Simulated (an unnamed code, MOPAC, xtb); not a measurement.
Isomers of C5H6. Isolated molecules, 0 K electronic values unless said otherwise. One relaxed conformer stands for each flexible species; it need not be the lowest. Strings in code marks are SMILES.

Quantity: electronic energy of isomers of C5H6 relative to `C1=CCC=C1`, in eV. Semi-empirical values (MOPAC) are differences of heats of formation.

Level 1: B3LYP/cc-pVTZ // B3LYP-D3(BJ)/def2-TZVP (unnamed code)
Level 2: r2SCAN/cc-pVTZ // B3LYP-D3(BJ)/def2-TZVP (unnamed code)
Level 3: GFN2-xTB (xtb)
Level 4: PM6 // B3LYP-D3(BJ)/def2-TZVP (MOPAC)

```
species                             level 1  level 2  level 3  level 4
----------------------------------  -------  -------  -------  -------
`CC1=CC=C1`                            2.74     2.88     2.57     2.01
`C=CC1C=C1` (C–C–C–C torsion 150°)     2.21     2.30     2.42     2.15
`C=C=C=CC`                             1.31     1.48     1.72     1.40
`C=C1[C@H]2C[C@@H]12`                  2.15     2.05     1.93     2.43
`C=C=CC=C`                             1.01     1.21     1.61     1.01
`C#CCC=C`                              1.44     1.69     1.72     1.41
`C=C1CC1=C`                            1.77     1.84     1.71     1.30
`C=C1C=CC1`                            1.16     1.24     1.19     0.97
```
